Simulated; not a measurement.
Values are calculated unless marked as measured or tabulated.
Problem. Rf IV, 101 electrons, occupied as [Rn] 5f14 7s1. Level of theory: scalar-relativistic Kohn-Sham, LDA (Slater exchange, Perdew-Wang correlation), spin-polarised, spherical densities, finite nucleus; open shells are filled with parallel spins first (spin-orbit coupling, left out, can overturn this in heavy ions); Fermi nuclear charge, rms radius 5.95 fm (estimated from 0.836 A^(1/3) + 0.57 fm) (a radial shooting solver on a logarithmic mesh with Libxc functionals). Some entries of the table are withheld. Estimate them.

orbital  occ.  eigenvalue (eV)  <r> (bohr)  r(max) (bohr)
1s up       1        -157561.3     0.01125       0.006359
1s down     1        -157561.3     0.01125       0.006359
2s up       1        -30986.64     0.04715        0.03950
2s down     1        -30986.63     0.04715        0.03950
2p up       3        -24435.95     0.04577        0.03522
2p down     3        -24435.94     0.04577        0.03522
3s up       1        -8140.896      0.1222         0.1130
3s down     1        -8140.889      0.1222         0.1130
3p up       3        -6370.732      0.1295         0.1191
3p down     3        -6370.725      0.1295         0.1191
3d up       5        -5118.223      0.1187        0.09803
3d down     5        -5118.217      0.1187        0.09803
4s up       1        -2238.348      0.2617         0.2504
4s down     1        -2238.337      0.2617         0.2504
4p up       3        -1663.277      0.2878         0.2741
4p down     3        -1663.265      0.2878         0.2741
4d up       5        -1186.236      0.2971         0.2765
4d down     5        -1186.223      0.2971         0.2765
4f up       7        -716.0800      0.2851         0.2348
4f down     7        -716.0682      0.2851         0.2348
5s up       1        -552.4789      0.5249         0.5048
5s down     1        -552.4625      0.5249         0.5048
5p up       3        -364.9860      0.5996         0.5693
5p down     3        -364.9665      0.5995         0.5693
5d up       5        -198.0857      0.6881         0.6318
5d down     5        -198.0579      0.6881         0.6317
6s up       1        -106.1079       1.138          1.045
6s down     1        -106.0272       1.137          1.045
6p up       3              (1)       1.436          1.277
6p down     3              (2)       1.431          1.276
5f up       7         -46.2270      0.9349         0.7420
5f down     7         -46.1586      0.9329         0.7418
7s up       1         -28.8109         (3)            (4)
7s down     0         -27.8228         (5)            (6)

Solution. 
(1) 6p up eigenvalue (eV): -61.8764
(2) 6p down eigenvalue (eV): -61.6635
(3) 7s up <r> (bohr): 2.682
(4) 7s up r(max) (bohr): 2.461
(5) 7s down <r> (bohr): 2.683
(6) 7s down r(max) (bohr): 2.446

Time and hardware: the calculation behind this took 0.46 s (wall time) on one thread (processor not recorded).
